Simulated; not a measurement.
Two members of one family (Onium cations), computed with an electronic-structure code in the gas phase; def2 core potentials for I, no spin–orbit coupling. The structures are stationary points that may keep the symmetry of their start.

First: dibenziodolium (singlet, charge 1, PBE-D4/def2-SVP geometry).

Cartesian coordinates in Å:
```
C -1.558 2.823 1.538
C -0.420 2.270 2.150
C 0.231 1.164 1.594
C -0.238 0.571 0.400
C -1.384 1.173 -0.165
C -2.065 2.271 0.348
I -1.953 0.154 -1.959
C -0.248 -1.044 -1.471
C 0.183 -2.121 -2.239
C 1.323 -2.803 -1.776
C 1.967 -2.393 -0.597
C 1.494 -1.303 0.141
C 0.353 -0.583 -0.281
H -2.064 3.694 1.980
H -0.035 2.712 3.081
H 1.120 0.745 2.087
H -2.954 2.701 -0.134
H -0.324 -2.438 -3.161
H 1.701 -3.660 -2.352
H 2.858 -2.936 -0.247
H 2.012 -0.996 1.062
```

| level | HOMO (eV) | LUMO (eV) | gap (eV) |
| --- | --- | --- | --- |
| PBE-D4/def2-TZVP | -9.85 | -7.64 | 2.21 |
| r2SCAN-D4/def2-TZVP | -10.00 | -7.52 | 2.48 |
| r2SCANh-D4/def2-TZVP | -10.32 | -7.21 | 3.12 |
| PBE0-D4/def2-SVP | -10.76 | -6.86 | 3.90 |
| PBE0-D4/def2-TZVP | -10.71 | -6.80 | 3.90 |

Second: diphenyliodonium (singlet, charge 1, PBE-D4/def2-SVP geometry).

```tsv
atom	x (Å)	y (Å)	z (Å)
C1	-2.308	-0.078	2.999
C2	-0.994	0.381	3.181
C3	0.059	-0.151	2.418
C4	-0.267	-1.137	1.478
I5	1.308	-1.935	0.260
C6	1.324	-0.426	-1.267
C7	2.344	0.532	-1.228
C8	2.329	1.527	-2.221
C9	1.321	1.542	-3.198
C10	0.315	0.562	-3.200
C11	0.305	-0.452	-2.227
C12	-1.562	-1.626	1.268
C13	-2.592	-1.074	2.051
H14	-3.123	0.343	3.607
H15	-0.773	1.157	3.929
H16	1.090	0.203	2.563
H17	3.133	0.520	-0.461
H18	3.119	2.293	-2.223
H19	1.321	2.325	-3.970
H20	-0.472	0.572	-3.970
H21	-0.475	-1.228	-2.234
H22	-1.780	-2.411	0.531
H23	-3.622	-1.437	1.912
```

Task: Estimate how these quantities change from the first to the second (second minus first).

Result: 
| level | Δ HOMO (eV) | Δ LUMO (eV) | Δ gap (eV) |
| --- | --- | --- | --- |
| PBE-D4/def2-TZVP | -0.48 | 0.84 | 1.31 |
| r2SCAN-D4/def2-TZVP | -0.51 | 0.85 | 1.36 |
| r2SCANh-D4/def2-TZVP | -0.55 | 0.85 | 1.40 |
| PBE0-D4/def2-SVP | -0.57 | 0.87 | 1.44 |
| PBE0-D4/def2-TZVP | -0.58 | 0.84 | 1.42 |

Wall time of the runs with 21 to 23 atoms in the input: PBE-D4/def2-TZVP single point (2 runs), 5.5 to 18 s each; PBE-D4/def2-SVP relaxation (2 runs), 9 to 20 s each; PBE0-D4/def2-SVP single point (6 runs), 4.7 to 35 s each; r2SCAN-D4/def2-TZVP single point (2 runs), 9.5 to 36 s each; r2SCANh-D4/def2-TZVP single point (2 runs), 17 to 50 s each; PBE0-D4/def2-TZVP single point (2 runs), 22 to 63 s each. They ran on 4 threads of Arm Neoverse V1 or Intel Xeon 6975P-C. Launch command: `dft run in.yaml --threads 4 --pin off --events-out ev --progress --plain --max-ram 6963MiB`. Each time covers all that its run computed. The hosts were shared, and the program was a development build.
